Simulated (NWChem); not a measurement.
BNH6O2; SMILES of its parts N.OBO

```xyz
10

B      0.0396    -0.2003    -0.4276
H     -0.0269    -0.0827    -1.6584
O      1.3424    -0.4478     0.0917
H      1.2801    -1.1894     0.7004
O     -0.9971    -0.9647     0.1871
H     -1.5305    -1.4069    -0.4750
N     -0.2540     1.4006     0.0970
H     -1.1192     1.7864    -0.2799
H      0.5270     1.9974    -0.1744
H     -0.3129     1.3929     1.1167
```
Atoms are numbered in this order, from 1.

Results from NWChem. Structure relaxed at the PBE0/def2-SVP level. Hybrids' shares of exact exchange are those that their runs print; pure functionals count as 0. The functionals differ in more than this share.

```csv
row,share of exact exchange,orbital gap (eV)
PBE/def2-SVP,0.00,5.29
B97-D/def2-SVP,0.00,5.47
B3LYP/def2-SVP,0.20,withheld
PBE0/def2-SVP,0.25,7.83
MPW1K/def2-SVP,0.43,9.66
```

Fit a straight line of the last column on the one before it, predict the withheld value, and compare with the run.


1. Means of the 4 shown rows: x = 0.170, y = 7.062. Slope Σ(x − x̄)(y − ȳ)/Σ(x − x̄)² = 1.309/0.1318 = 9.930; intercept 5.374.
2. The shown rows scatter about the line by 0.066 (root mean square); the largest residual is +0.10, at B97-D/def2-SVP.
3. At x = 0.20 (B3LYP/def2-SVP; inside the shown range) the line gives 7.36.
4. The run gives 7.15, -0.21 from the line, 3.2 times the scatter.
